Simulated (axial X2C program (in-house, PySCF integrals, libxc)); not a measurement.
# Worked dissociation energy of CfH: CCSD, two-component

Computed with an in-house all-electron X2C program for linear molecules (integrals from PySCF). Two-component (2c) means X2C with spin–orbit coupling and atomic mean-field two-electron Coulomb and Gaunt terms. Basis: Cf dyall-cv3z [15s17p11d8f4g], H dyall-v3z [6s2p1d] (cores contracted in-house); Gaussian nuclei, density fitting, unrestricted open shells. Masses: Cf 251.080 u, H 1.008 u.

Molecular state: Ω = 17/2 (⟨Sz⟩ = 2.33, ⟨Lz⟩ = 6.17 at HF).

Correlated methods: 21 electrons correlated (number of frozen shells: Cf 5 s, 4 p, 3 d, 1 f; H none), 283 virtual spin orbitals or spinors in MP2, 140 natural virtuals in coupled cluster.

| Property | Result |
| --- | --- |
| E(Cf) (2M_J = 16) | -33007.857617 hartree |
| E(H) (2M_J = 1) | -0.500004 hartree |
| E(CfH) at Re | -33008.409694 hartree |
| ωe | 1235.1 cm⁻¹ |
| ωexe | 18.5 cm⁻¹ |

Question: Work out De and D0.

Answer: De = -33007.857617 + (-0.500004) − (-33008.409694) = 0.05207 hartree = 1.417 eV. The zero-point energy is ωe/2 − ωexe/4 = 613 cm⁻¹ = 0.076 eV, so D0 = 1.341 eV.

The state is a single determinant with fixed occupations, the lowest that a limited PBE0 search found. Dissociation energies refer to the lowest single-determinant-based atoms at the same level and basis. CCSD ran in a truncated set of natural virtual spinors with an MP2 remainder; without triples it tends to underbind. With several unpaired electrons one determinant need not be a pure state. The lowest spin-free determinant has another configuration (M_S = 5/2, Λ = 3), so the order of states is uncertain and this need not be the ground state.

Each atomic determinant is the lowest at this level and need not be a pure J level. Totals compare only within one Hamiltonian and basis.

The calculation behind this (2 atoms in its input) took 6.1 min of wall time on 2 threads of Arm Neoverse V2. The host was shared with other jobs.
